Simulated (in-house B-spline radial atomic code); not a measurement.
Whole-atom quantities along the 76-electron series, configuration 1s2 2s2 2p6 3s2 3p6 3d10 4s2 4p6 4d10 4f14 5s2 5p6 5d3/2(4) 5d5/2(4). Breit and QED terms are first order and not part of the total energy; the density at the nucleus is averaged over the nuclear charge. Computed with a B-spline radial code for spherical atoms: Dirac-Hartree-Fock, jj configuration that fills j = l - 1/2 first, finite nuclei.

```csv
ion,Z,E/Z² (Eh),Σ<r²> (bohr²),n(0)/Z³ (bohr⁻³),Lamb diamagnetic shielding (ppm),repulsion over attraction,Breit energy (eV),self-energy (eV),vacuum polarisation (eV)
Rn10+,86,-3.1875,21.551,5.2729,12309.6,0.13649,780.02,693,-148.94
Fr11+,87,-3.2072,20.301,5.5218,12543.6,0.13514,813,727.03,-158.68
Ra12+,88,-3.2268,19.173,5.7742,12780.8,0.13377,847.05,762.59,-169.01
Ac13+,89,?,?,?,?,?,?,?,?
Th14+,90,?,?,?,?,?,?,?,?
Pa15+,91,?,?,?,?,?,?,?,?
U16+,92,-3.3054,15.573,6.9179,13764.5,0.12826,994.59,921.49,-217.35
Np17+,93,-3.3252,14.846,7.3539,14021.2,0.12686,1034.57,965.91,-231.76
Pu18+,94,-3.345,14.172,7.6172,14280.3,0.12547,1075.68,1012.34,-246.51
Am19+,95,-3.3649,13.547,8.0068,14544.8,0.12408,1118.18,1060.94,-262.57
Cm20+,96,-3.3849,12.965,8.5115,14815.2,0.12268,1162.12,1111.8,-280.01
Bk21+,97,-3.405,12.421,8.9699,15089.7,0.12128,1207.4,1164.93,-298.35
```

(1) Fill in the row of Ac13+.

(2) Fill in the row of Th14+.

(3) Fill in the row of Pa15+.

(4) With what power of Z does the column «self-energy (eV)» change over this range?

## Answers

(1) E/Z² (Eh): -3.2464; Σ<r²> (bohr²): 18.15; n(0)/Z³ (bohr⁻³): 6.0842; Lamb diamagnetic shielding (ppm): 13021.7; repulsion over attraction: 0.1324; Breit energy (eV): 882.23; self-energy (eV): 799.74; vacuum polarisation (eV): -180.11.

(2) E/Z² (Eh): -3.266; Σ<r²> (bohr²): 17.216; n(0)/Z³ (bohr⁻³): 6.3167; Lamb diamagnetic shielding (ppm): 13265.3; repulsion over attraction: 0.13102; Breit energy (eV): 918.48; self-energy (eV): 838.53; vacuum polarisation (eV): -191.69.

(3) E/Z² (Eh): -3.2858; Σ<r²> (bohr²): 16.36; n(0)/Z³ (bohr⁻³): 6.6863; Lamb diamagnetic shielding (ppm): 13513.7; repulsion over attraction: 0.12963; Breit energy (eV): 955.99; self-energy (eV): 879.11; vacuum polarisation (eV): -204.33.

(4) A fit of the logarithm of its size against log Z from Z = 86 to 97 has slope 4.31. One-loop self-energy scales as Z⁴F(Zα), where F varies slowly.

Timing: 12 timed runs behind this needed 0.8 to 4.2 s of wall time each (median 1.2 s), on one thread (processor not recorded).
